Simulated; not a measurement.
Values are calculated unless marked as measured or tabulated.
Kinetic energies: the exact non-interacting value of the Kohn-Sham orbitals and orbital-free approximations, as 100 (|E| - |E exact|)/|E exact|, negative where the magnitude is too small. Species: He+ 1s1; He [He]; Og [Rn] 5f14 6d10 7s2 7p6; Li+ [He]. Code: a radial shooting solver on a logarithmic mesh with Libxc functionals. Model: non-relativistic Kohn-Sham, exchange-only LDA, spin-polarised, spherical densities, point nucleus. Every spin shell is full or empty, so the densities are truly spherical. Functionals are evaluated on that one density, not self-consistently.

\begin{tabular}{lrrrr}
functional & He+ & He & Og & Li+ \\ \hline
exact (hartree) & 1.91259 & 2.72364 & 46303.5 & 7.00865 \\
Thomas-Fermi & -8.64 & -11.48 & -4.08 & -10.03 \\
TF + vW/5 & +11.36 & +8.52 & +2.13 & +9.97 \\
LC94 & +1.99 & -0.67 & +0.03 & +0.70 \\
revAPBEK & +2.74 & +0.16 & +0.15 & +1.49 \\
Perdew 92 & +2.49 & -0.34 & -0.62 & +1.11 \\
Thakkar & +2.20 & -0.34 & -0.89 & +0.97 \\
Pearson & -2.57 & -5.12 & -0.74 & -3.79 \\
PG1 & +54.82 & +50.86 & +10.67 & +52.80 \\
Ernzerhof & +6.29 & +2.82 & -0.46 & +4.58 \\
\end{tabular}

Timing: 4 timed runs behind this took 0.05 to 0.31 s of wall time each, on one thread (processor not recorded).
